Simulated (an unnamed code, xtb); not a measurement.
## Two structures of CH3AlClMg−

Structure I: a singlet given by its coordinates. Structure II: a singlet given by its coordinates. Both are isolated ions in the gas phase, relaxed with PBE0-D3(BJ)/def2-SVPD.

I (Å):

```csv
atom,x (Å),y (Å),z (Å)
C,-1.1854,-0.1537,0.9378
Al,0.7873,0.3900,0.8906
Cl,2.6802,0.8652,-3.9614
Mg,1.3110,0.5050,-2.0603
H,-1.5508,-0.2484,1.9760
H,-1.8291,0.5827,0.4230
H,-1.3647,-1.1192,0.4307
```

Close contacts (Å): C1–Al2 2.05, Al2–Mg4 3.00, Cl3–Mg4 2.37, C1–H5 1.10, C1–H6 1.11, C1–H7 1.11.

II (Å):

```xyz
7

C    -0.4927   -1.6260   -0.5826
Al    1.2768   -2.3548   -0.2672
Cl    0.3557    2.4229    0.4092
Mg    0.6503    0.1493    0.0775
H    -1.4748   -2.0750   -0.3526
H    -0.6043   -1.0055   -1.5043
H     1.3361   -3.7758    0.5578
```

Close contacts (Å): C1–Al2 1.94, C1–Mg4 2.21, Al2–Mg4 2.60, Cl3–Mg4 2.32, C1–H5 1.10, C1–H6 1.12, Al2–H7 1.64, Mg4–H6 2.33.

Question: Which of the two would you expect CCSD(T)/def2-SVPD + ΔMP2/def2-TZVPPD electronic energies to favour?

Answer: Structure I; the calculation gives E(II) − E(I) = +5.3 kcal/mol.

Level by level:

| level | geometry | E(II) − E(I) (kcal/mol) | departure from the last row (kcal/mol) | job, with rough time for the two |
| --- | --- | --- | --- | --- |
| PBE0-D3(BJ)/def2-SVPD | PBE0-D3(BJ)/def2-SVPD | +7.9 | +2.6 | optimisation, 50 s |
| HF/def2-SVPD | PBE0-D3(BJ)/def2-SVPD | +11.5 | +6.2 | part of the CCSD(T) run |
| MP2/def2-SVPD | PBE0-D3(BJ)/def2-SVPD | +3.1 | −2.2 | part of the CCSD(T) run |
| CCSD(T)/def2-SVPD | PBE0-D3(BJ)/def2-SVPD | +6.7 | +1.3 | single point |
| CCSD(T)/def2-SVPD + ΔMP2/def2-TZVPPD | PBE0-D3(BJ)/def2-SVPD | +5.3 |  | single point, 33 s |

The levels shown agree on the order. The largest departure from CCSD(T)/def2-SVPD + ΔMP2/def2-TZVPPD is that of HF/def2-SVPD, 6.2 kcal/mol. Levels run at GFN2-xTB geometries aren't shown. The last row adds to CCSD(T) the change of the MP2 difference between the two basis sets, here −1.3 kcal/mol.

With harmonic frequencies from PBE0-D3(BJ)/def2-SVPD (ideal gas, rigid rotor, one conformer each, 298.15 K, 1 atm): on the last row, ΔE + ΔZPE = +2.5 kcal/mol. A mode under 50 cm⁻¹ makes harmonic enthalpies and free energies unreliable, so none is given.

The correlated steps freeze 12 core orbitals; the last core shell of Mg is correlated, in a basis made for valence electrons. Codes used: unnamed code; the last row on 2 threads of Arm Neoverse V2 on a shared host.
